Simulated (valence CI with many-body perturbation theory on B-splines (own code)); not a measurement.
# Ra72+: E2, M1, M2 decay

Level of theory: relativistic CI+MBPT: six valence electrons over a frozen Dirac-Fock core [Ne], a basis of 9 s, 9 p, 8 d, 6 f, 3 g, 1 h functions for each j, with the one-electron correlation potential Σ1 (screened to all orders), the two-electron term Σ2, the three-electron term Σ3, Breit, model QED; selected single and double excitations, second order for the rest, scaled by the run's own slope (own B-spline code, finite nucleus).

The last digits are not significant, and no measured levels were compared; by estimate large intervals hold to a few tenths of a per cent, small ones and those within an open d or f shell to about a per cent. Among the levels kept, up to 1200 cm⁻¹ of a level comes from second order outside the variational space, and about a tenth of that is noise between levels of different J, which matters for small intervals.

Lines 1 to 39 of 39 in falling wavelength, among levels below 98.700 Ry, chosen from the decays that carry over 1 % of a level's rate. Wavelengths and rates use the calculated energies. Electric multipoles are in the length gauge with retardation, E1 and E2 with the static RPA response of the core. M1 uses the relativistic operator with retardation. Weak lines are less certain than strong ones. Lines between different terms over intervals too small for the method are left out, as are lines whose strength nearly cancels. The highest levels of a list are the least certain.

Levels are named by their leading jj configuration (3d3/2^4 stands for four electrons in 3d with j = 3/2), which in mixed levels can hold well under half, so a name can repeat and another be missing. Letters in brackets count levels of one name in rising energy.

```csv
λ vac (Å),Upper,Lower,Type,A (s⁻¹),Branch %
61470,(3s^2 3p1/2^2 3p3/2 3d3/2) J=0,(3s^2 3p1/2^2 3p3/2 3d3/2) J=1,M1,1.40e-01,5.0
1079,(3s^2 3p1/2^2 3p3/2 3d3/2) J=0,(3s^2 3p1/2^2 3p3/2 3d3/2) J=2,E2,2.99e-01,10.8
498.6,(3s^2 3p1/2^2 3p3/2^2) J=0,(3s^2 3p1/2^2 3p3/2^2) J=2,E2,2.02e+01,100.0
71.89,(3s^2 3p1/2^2 3p3/2 3d5/2) J=4,(3s^2 3p1/2^2 3p3/2 3d3/2) J=3,M1,3.01e+07,99.6
69.16,(3s^2 3p1/2 3p3/2^2 3d5/2) J=5,(3s^2 3p1/2 3p3/2^2 3d3/2) J=4,M1,3.21e+07,1.4
40.55,(3s^2 3p1/2^2 3p3/2 3d3/2) J=0,(3s^2 3p1/2^2 3p3/2^2) J=2,M2,2.34e+00,84.2
16.20,(3s^2 3p1/2 3p3/2^2 3d5/2) J=4 [a],(3s^2 3p1/2^2 3p3/2 3d5/2) J=3,M1,1.40e+09,29.6
16.20,(3s^2 3p1/2 3p3/2^2 3d5/2) J=3 [a],(3s^2 3p1/2^2 3p3/2 3d5/2) J=3,M1,5.95e+08,4.3
15.88,(3s^2 3p1/2 3p3/2^2 3d5/2) J=4 [b],(3s^2 3p1/2^2 3p3/2 3d5/2) J=3,M1,3.51e+08,13.2
15.81,(3s^2 3p1/2 3p3/2^2 3d5/2) J=5,(3s^2 3p1/2^2 3p3/2 3d5/2) J=3,E2,5.95e+07,2.5
15.74,(3s^2 3p1/2 3p3/2^2 3d5/2) J=3 [a],(3s^2 3p1/2^2 3p3/2 3d5/2) J=2,M1,2.29e+09,16.6
15.68,(3s^2 3p1/2 3p3/2^3) J=1,(3s^2 3p1/2^2 3p3/2^2) J=0,M1,1.52e+09,23.2
15.66,(3s^2 3p1/2 3p3/2^2 3d3/2) J=2 [a],(3s^2 3p1/2^2 3p3/2 3d3/2) J=3,M1,5.69e+08,4.1
15.66,(3s^2 3p1/2 3p3/2^2 3d3/2) J=2 [a],(3s^2 3p1/2^2 3p3/2 3d3/2) J=1,M1,6.44e+08,4.6
15.63,(3s^2 3p1/2 3p3/2^2 3d5/2) J=2 [a],(3s^2 3p1/2^2 3p3/2 3d5/2) J=1,M1,2.58e+09,4.7
15.62,(3s^2 3p1/2 3p3/2^2 3d3/2) J=0,(3s^2 3p1/2^2 3p3/2 3d3/2) J=1,M1,4.62e+09,15.2
15.54,(3s^2 3p1/2 3p3/2^2 3d5/2) J=4 [a],(3s^2 3p1/2^2 3p3/2 3d5/2) J=4,M1,3.19e+09,67.7
15.54,(3s^2 3p1/2 3p3/2^2 3d5/2) J=3 [a],(3s^2 3p1/2^2 3p3/2 3d5/2) J=4,M1,1.11e+09,8.0
15.48,(3s^2 3p1/2 3p3/2^2 3d3/2) J=3 [a],(3s^2 3p1/2^2 3p3/2 3d3/2) J=3,M1,2.81e+09,1.3
15.47,(3s^2 3p1/2 3p3/2^2 3d5/2) J=3 [b],(3s^2 3p1/2^2 3p3/2 3d5/2) J=1,E2,7.62e+07,1.5
15.45,(3s^2 3p1/2 3p3/2^2 3d5/2) J=4 [b],(3s^2 3p1/2^2 3p3/2 3d5/2) J=2,E2,9.14e+07,3.4
15.44,(3s^2 3p1/2 3p3/2^2 3d3/2) J=2 [a],(3s^2 3p1/2^2 3p3/2 3d3/2) J=2,M1,2.50e+09,17.8
15.33,(3s^2 3p1/2 3p3/2^2 3d5/2) J=1 [a],(3s^2 3p1/2^2 3p3/2 3d5/2) J=2,M1,3.21e+09,1.0
15.31,(3s^2 3p1/2 3p3/2^2 3d3/2) J=4,(3s^2 3p1/2^2 3p3/2 3d3/2) J=3,M1,7.78e+08,71.4
15.31,(3s^2 3p1/2 3p3/2^2 3d3/2) J=4,(3s^2 3p1/2^2 3p3/2 3d3/2) J=3,E2,1.48e+08,13.6
15.25,(3s^2 3p1/2 3p3/2^2 3d5/2) J=4 [b],(3s^2 3p1/2^2 3p3/2 3d5/2) J=4,M1,5.31e+08,20.0
15.25,(3s^2 3p1/2 3p3/2^2 3d5/2) J=4 [b],(3s^2 3p1/2^2 3p3/2 3d5/2) J=4,E2,9.12e+07,3.4
15.20,(3s^2 3p1/2 3p3/2^3) J=1,(3s^2 3p1/2^2 3p3/2^2) J=2,M1,4.08e+09,62.1
15.20,(3s^2 3p1/2 3p3/2^3) J=1,(3s^2 3p1/2^2 3p3/2^2) J=2,E2,1.55e+08,2.4
15.19,(3s^2 3p1/2 3p3/2^2 3d5/2) J=3 [b],(3s^2 3p1/2^2 3p3/2 3d5/2) J=3,M1,5.89e+07,1.1
15.18,(3s^2 3p1/2 3p3/2^2 3d5/2) J=5,(3s^2 3p1/2^2 3p3/2 3d5/2) J=4,M1,7.97e+08,33.8
15.18,(3s^2 3p1/2 3p3/2^2 3d5/2) J=5,(3s^2 3p1/2^2 3p3/2 3d5/2) J=4,E2,1.36e+08,5.8
15.10,(3s^2 3p1/2 3p3/2^2 3d3/2) J=4,(3s^2 3p1/2^2 3p3/2 3d3/2) J=2,E2,6.63e+07,6.1
15.00,(3s^2 3p1/2 3p3/2^3) J=2,(3s^2 3p1/2^2 3p3/2^2) J=2,M1,2.47e+09,37.6
15.00,(3s^2 3p1/2 3p3/2^3) J=2,(3s^2 3p1/2^2 3p3/2^2) J=2,E2,2.25e+08,3.4
14.94,(3s^2 3p1/2 3p3/2^2 3d5/2) J=2 [a],(3s^2 3p1/2^2 3p3/2 3d5/2) J=2,M1,5.72e+08,1.0
14.79,(3s^2 3p1/2 3p3/2^2 3d5/2) J=3 [b],(3s^2 3p1/2^2 3p3/2 3d5/2) J=2,M1,1.62e+08,3.1
14.61,(3s^2 3p1/2 3p3/2^2 3d5/2) J=3 [b],(3s^2 3p1/2^2 3p3/2 3d5/2) J=4,M1,2.14e+09,40.8
14.61,(3s^2 3p1/2 3p3/2^2 3d5/2) J=3 [b],(3s^2 3p1/2^2 3p3/2 3d5/2) J=4,E2,5.96e+07,1.1
```

The run behind this needed 7.6 min (wall time) on one thread of Intel Xeon at 2.3 GHz. The host was shared with other jobs.
